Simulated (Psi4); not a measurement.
C2H5Se, charge -1, singlet, geometry from GFN2-xTB (a state made from the parent by changing its charge) (a gas-phase anion, which may not be bound at this level), atoms displaced at random by about 0.05 Å a coordinate; Psi4 1.11 with B3LYP/STO-3G.

Here is a job for Psi4.
```
memory 2 GB

molecule mol {
-1 1
C    -2.030489   -0.464116    0.160670
C    -0.597960   -0.949793    0.194349
Se    0.726339    0.443646   -0.182806
H    -2.330970   -0.082533   -0.789908
H    -2.751476   -1.224648    0.309628
H    -2.103585    0.346214    0.871196
H    -0.527122   -1.751466   -0.551399
H    -0.525710   -1.416217    1.181385
}

set {
  basis sto-3g
  reference rks
  g_convergence gau_loose
}

optimize('b3lyp')
print_variables()
```

**Question.** Write the output that Psi4 gives for this input, abridged.

**Answer.** 
```
gradient() will perform analytic gradient computation.

   => Loading Basis Set <=

    Name: STO-3G
    Role: ORBITAL
    Keyword: BASIS

         ---------------------------------------------------------
                                   SCF
               by Justin Turney, Rob Parrish, Andy Simmonett
                          and Daniel G. A. Smith
                              RKS Reference
         ---------------------------------------------------------

  ==> Geometry <==

    Molecular point group: c1
    Full point group: C1

    Geometry (in Angstrom), charge = -1, multiplicity = 1:

       Center              X                  Y                   Z               Mass
    ------------   -----------------  -----------------  -----------------  -----------------
         C           -2.197545657152    -0.595607857565     0.246210321709    12.000000000000
         C           -0.765016657152    -1.081284857565     0.279889321709    12.000000000000
         SE           0.559282342848     0.312154142435    -0.097265678291    79.916521800000
         H           -2.498026657152    -0.214024857565    -0.704367678291     1.007825032230
         H           -2.918532657152    -1.356139857565     0.395168321709     1.007825032230
         H           -2.270641657152     0.214722142435     0.956736321709     1.007825032230
         H           -0.694178657152    -1.882957857565    -0.465858678291     1.007825032230
         H           -0.692766657152    -1.547708857565     1.266925321709     1.007825032230

  Running in c1 symmetry.

  Rotational constants: A =      1.06307  B =      0.12210  C =      0.11406 [cm^-1]
  Rotational constants: A =  31870.08500  B =   3660.43951  C =   3419.51260 [MHz]
  Nuclear repulsion =  159.456450149546242

  Charge       = -1
  Multiplicity = 1
  Electrons    = 52
  Nalpha       = 26
  Nbeta        = 26

  ==> Algorithm <==

  SCF Algorithm Type is DF.
  DIIS enabled.
  MOM disabled.
  Fractional occupation disabled.
  Guess Type is SAD.
  Energy threshold   = 1.00e-08
  Density threshold  = 1.00e-08
  Integral threshold = 1.00e-12

  ==> Primary Basis <==

  Basis Set: STO-3G
    Blend: STO-3G
    Number of shells: 19
    Number of basis functions: 33
    Number of Cartesian functions: 34
    Spherical Harmonics?: true
    Max angular momentum: 2

  ==> DFT Potential <==

   => LibXC <=

    Version 7.1.2
[...]
  @DF-RKS Final Energy: -2453.01500463990851
    Total Energy =                      -2453.0150046399089661
  @DF-RKS Final Energy: -2453.02448495794897
    Total Energy =                      -2453.0244849579485162
  @DF-RKS Final Energy: -2453.02493806674420
    Total Energy =                      -2453.0249380667441983
  @DF-RKS Final Energy: -2453.02497773434334
    Total Energy =                      -2453.0249777343433379
[...]
	           D(6,1,2,8)      66.08972        0.00001       -0.04184      66.04788
	-------------------------------------------------------------------------------

	                                 ==> Convergence Check <==

	Measures of convergence in internal coordinates in au.

	Criteria marked as inactive (o), active & met (*), and active & unmet ( ).

	----------------------------------------------------------------------------------------------
	   Step    Total Energy     Delta E     Max Force     RMS Force      Max Disp      RMS Disp
	----------------------------------------------------------------------------------------------
	  Convergence Criteria              o    2.50e-03 *    1.70e-03 *    1.00e-02 *    6.70e-03 *
	----------------------------------------------------------------------------------------------
	     4   -2453.02497773   -3.97e-05 o    3.28e-04 *    1.55e-04 *    4.68e-03 *    1.99e-03 *  ~
	----------------------------------------------------------------------------------------------

Next Geometry in Ang
	Fragment 1 (Ang)

	    C  -2.2561418014  -0.5614565768   0.2338652577
	    C  -0.7569456424  -1.0582569298   0.2638546673
	   Se   0.5712412062   0.3021039546  -0.0953393179
	    H  -2.5029769230  -0.1365634184  -0.7524693407
	    H  -2.9859142888  -1.3685314388   0.4431917879
	    H  -2.4153493066   0.2337710227   0.9800000172
	    H  -0.7210395738  -1.9088094745  -0.4546976743
	    H  -0.6331461427  -1.5415510419   1.2598267467

    Final optimized geometry and variables:
    Molecular point group: c1
    Full point group: C1

    Geometry (in Angstrom), charge = -1, multiplicity = 1:

    C           -2.255612674373    -0.561554927438     0.233638274619
    C           -0.757541229528    -1.059325971785     0.263643620422
    SE           0.569176076122     0.302926787512    -0.093261443553
    H           -2.501991269302    -0.138287557108    -0.753236994809
    H           -2.986856158064    -1.367034142535     0.445571647069
    H           -2.414556103127     0.234899785186     0.978864424294
    H           -0.720727533007    -1.908428145566    -0.456070150196
    H           -0.632163581186    -1.542489731248     1.259082765934

  Variable Map:
  ----------------------------------------------------------------------------
[...]
  Array Variable Map:
  ----------------------------------------------------------------------------
[...]
Optimizer: Optimization complete!
```
